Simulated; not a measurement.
Fm36+, configuration [Kr] 4d10 4f14 5s2 5p2. Calculated with a radial shooting solver on a logarithmic mesh with Libxc functionals: Dirac Kohn-Sham, BLYP, spin-unpolarised, spherical densities, finite nucleus; open shells fill j = l - 1/2 first; Fermi nuclear charge, rms radius 5.89 fm (estimated from 0.836 A^(1/3) + 0.57 fm).

Radial electron density D(r) = 4 pi r^2 rho(r):

```
   r/bohr * D(r) (the largest magnitude, 197, reaches the edge; | marks zero)
0.0009653 |         *
 0.001097 |          *
 0.001247 |            *
 0.001429 |              *
 0.001624 |                 *
 0.001845 |                   *
 0.002114 |                      *
 0.002403 |                         *
 0.002731 |                            *
 0.003129 |                               *
 0.003556 |                                  *
 0.004042 |                                     *
  0.00463 |                                        *
 0.005263 |                                          *
 0.005981 |                                            *
 0.006853 |                                             *
 0.007788 |                                             *
 0.008852 |                                            *
  0.01014 |                                           *
  0.01153 |                                         *
   0.0131 |                                        *
  0.01501 |                                       *
  0.01706 |                                       *
  0.01939 |                                        *
  0.02221 |                                           *
  0.02525 |                                              *
  0.02869 |                                                  *
  0.03287 |                                                     *
  0.03736 |                                                      *
  0.04246 |                                                     *
  0.04865 |                                                 *
  0.05529 |                                              *
  0.06284 |                                            *
    0.072 |                                            *
  0.08183 |                                               *
    0.093 |                                                   *
   0.1066 |                                                     *
   0.1211 |                                                   *
   0.1376 |                                             *
   0.1577 |                                      *
   0.1792 |                                  *
   0.2037 |                                  *
   0.2334 |                                     *
   0.2652 |                                      *
   0.3015 |                                  *
   0.3454 |                           *
   0.3925 |                   *
   0.4461 |            *
   0.5111 |       *
   0.5809 |    *
   0.6603 |  *
   0.7564 |*
   0.8597 *
   0.9771 *
    1.119 *
    1.272 *
    1.446 *
```

D(r) has 4 maxima, at r = 0.00742, 0.0371, 0.106, 0.257 bohr, and minima at 0.0160, 0.0654, 0.188 bohr, inside which lie 2.12, 10.73, 30.57 electrons.

The run behind this took 0.12 s of wall time on one thread (processor not recorded).
